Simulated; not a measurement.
Reactions of `B[SiH2]N`.

Gas-phase electronic energies from the program, PBE0-D4/def2-TZVP geometries. CCSD(T)/CBS is the MP2 limit (def2-TZVPP, def2-QZVPP) plus CCSD(T) − MP2 in def2-TZVPP, frozen cores. This one scheme is used for every species. For Ge outer-core shells are correlated without core-valence functions, which leaves a few kJ/mol of doubt a bond. Scalar relativity is left out up to krypton. Each species was taken in one conformer, which may not be the lowest. Close contacts that the SMILES don't draw, and that count in the energies: H···Al 1.86 Å in `N[SiH2]B[CH2][AlH2]`; Cl···B 2.28 Å in `B[SiH2][SiH2]Cl`.

Order these by ΔE at CCSD(T)/CBS, lowest first. (Estimate.)
A. `B[SiH2]N` + `OCCO` → `BOCCO` + `N[SiH3]`
B. `B[SiH2]N` + `CC(C)[CH2][AlH2]` → `N[SiH2]B[CH2][AlH2]` + `CCC`
C. `B[SiH2]N` + `[NH2][GeH2][NH2]` → `N[SiH2][NH][GeH2][NH2]` + BH₃
D. `B[SiH2]N` + `CCO` → `B[SiH2]OCC` + NH₃
E. `B[SiH2]N` + `N[SiH2]F` → `B[SiH2]N[SiH2]F` + NH₃
F. `B[SiH2]N` + H–F → `B[SiH2]F` + NH₃
G. `B[SiH2]N` + `[SiH3]SC[SiH2]Cl` → `B[SiH2][SiH2]Cl` + `NCS[SiH3]`
H. `B[SiH2]N` + `CNC` → `BN(C)C` + `N[SiH3]`

H (-1.95 eV), A (-1.72 eV), B (-1.34 eV), C (-1.03 eV), F (-0.87 eV), D (-0.48 eV), E (-0.06 eV), G (+1.22 eV).

Largest T1 diagnostic: 0.013, for `N[SiH2]B[CH2][AlH2]`.

Wall times of runs on species here: PBE0-D4/def2-TZVP vibrational analysis (17 runs), 1.2 s to 8.3 min each. They ran on 2 to 4 threads of various AMD EPYC, Arm Neoverse and Intel Xeon processors (where recorded). Some shared hosts; development build.
